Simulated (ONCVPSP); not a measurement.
**Scattering properties, ONCV potential for lithium**

Li, optimised norm-conserving Vanderbilt (ONCV), made with ONCVPSP 4.0.1 (LDA (Perdew-Wang 92), scalar-relativistic). Core none, reference 1s2 2s0.5 (charge +0.5). Waves: 1s+2s: rc 0.90 bohr, ncon 3, nbas 7, qcut 13.3 1/bohr, 2 projectors; p scattering state at 0.14 Ha: rc 0.70 bohr, ncon 4, nbas 7, qcut 10 1/bohr, 3 projectors, debl 1.2 Ha; d scattering state at 0.37 Ha: rc 0.75 bohr, ncon 4, nbas 8, qcut 15.2 1/bohr, 3 projectors, debl 0.5 Ha. Local part: polynomial inside 0.70 bohr (lpopt 1, dvloc0 4 Ha). Core correction: none.

The phase is arctan(r·R′/R) of the radial function R(r), unwrapped; energies in Ha, scanned from -4 to 5 Ha. A pole is an energy at which the radial function vanishes at the test radius. The pseudo phase is shifted by a multiple of π to meet the all-electron one at the reference energy, and phase errors are pseudo minus all-electron; the curves can meet again beyond the range given. Levels narrower than the energy grid can be missing from the lists of poles. Where the grid stepped over a known ghost or core level, its pole and its step of π were put in at the level’s energy.

```
channel  radius (bohr)  reference energy (Ha)  poles, all-electron  poles, pseudo  unbroken range about the reference energy with phases within 0.05 rad  phase error 1 Ha above the reference energy (rad)
      s           0.91                  -0.20                -0.69          -0.69                                                        the whole range                                             +0.000
      p           0.71                   0.14                 none          -0.63                                                             above -0.6                                             +0.001
      d           0.76                   0.37                 none           1.44                                                              below 1.4                                             -0.039
```

Note: ghosts flagged at negative energy: p at -17.1 eV; GHOST(+) flagged for d at 50.3 eV. A true bound ghost makes a file unfit for plane-wave use.

Phases in the s channel:

| E (Ha) | all-electron | pseudo |
| --- | --- | --- |
| -3.98 | 0.399 | 0.399 |
| -3.74 | 0.242 | 0.242 |
| -3.50 | 0.051 | 0.051 |
| -3.26 | -0.169 | -0.169 |
| -3.02 | -0.403 | -0.403 |
| -2.78 | -0.630 | -0.630 |
| -2.54 | -0.830 | -0.830 |
| -2.30 | -0.998 | -0.998 |
| -2.06 | -1.135 | -1.135 |
| -1.82 | -1.246 | -1.246 |
| -1.58 | -1.337 | -1.337 |
| -1.34 | -1.413 | -1.413 |
| -1.10 | -1.478 | -1.478 |
| -0.86 | -1.534 | -1.534 |
| -0.62 | -1.584 | -1.584 |
| -0.38 | -1.630 | -1.630 |
| -0.14 | -1.672 | -1.672 |
| 0.10 | -1.712 | -1.712 |
| 0.34 | -1.751 | -1.751 |
| 0.58 | -1.788 | -1.788 |
| 0.82 | -1.826 | -1.826 |
| 1.06 | -1.865 | -1.865 |
| 1.30 | -1.905 | -1.905 |
| 1.54 | -1.947 | -1.947 |
| 1.78 | -1.991 | -1.991 |
| 2.02 | -2.040 | -2.040 |
| 2.26 | -2.093 | -2.093 |
| 2.50 | -2.152 | -2.152 |
| 2.74 | -2.218 | -2.218 |
| 2.98 | -2.294 | -2.293 |
| 3.22 | -2.380 | -2.378 |
| 3.46 | -2.478 | -2.476 |
| 3.70 | -2.590 | -2.588 |
| 3.94 | -2.717 | -2.714 |
| 4.18 | -2.857 | -2.854 |
| 4.42 | -3.009 | -3.004 |
| 4.66 | -3.165 | -3.160 |
| 4.90 | -3.321 | -3.315 |

Timing: the ONCVPSP run behind this took 6.9 s of wall time on one thread (processor not recorded).
